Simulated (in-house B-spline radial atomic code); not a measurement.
A run on an ion of nuclear charge 22 with 22.7 electrons that did not converge. Method: scalar-relativistic (X2C) OLYP, spin-polarised, spherical fractional occupations, Fermi nucleus of rms radius 3.5921 fm; computed with a B-spline radial code for spherical atoms.

Command:
```bash
python run_scf.py task.json out
```
Settings (nuclear radius in fm, mass in u):
```
Z                22
configuration    [Ar] 3d2.7 4s2
hamiltonian      x2c
method           optx,lyp
spin_polarised   True
nucleus          fermi
rms_radius       3.5921
atomic_mass      47.94794
speed_of_light   137.035999084
```

First and last ten iterations of the last attempt (damped for 15 steps, keeping 80 % of the old Fock matrix, then DIIS):
```
 iter        energy (Eh)    residual
    1        -849.983357    2.93e-01
    2        -850.411238    2.73e-01
    3        -852.077498    1.80e-01
    4        -852.999411    1.11e-01
    5        -853.478044    6.88e-02
    6        -853.709152    4.21e-02
    7        -853.811108    2.63e-02
    8        -853.850912    1.80e-02
    9        -853.864264    1.36e-02
   10        -853.868272    1.04e-02
  111        -852.230373    8.24e-02
  112        -852.228313    8.24e-02
  113        -852.226603    8.25e-02
  114        -852.227013    8.25e-02
  115        -852.226969    8.25e-02
  116        -853.870800    7.55e-04
  117        -853.870812    7.18e-04
  118        -852.233813    8.24e-02
  119        -852.233811    8.24e-02
  120        -852.233826    8.24e-02
 not converged after 120 iterations
```

The smallest residual met was 3.2e-04; the threshold is about 2e-07. No energy from this run should be used. The likely cause: this method binds the added charge weakly or not at all at the basis-set limit, so charge moves back and forth between the atom and the box. Time taken, with all properties: 1.7 s on 1 thread of x86-64 server CPU (shared host).
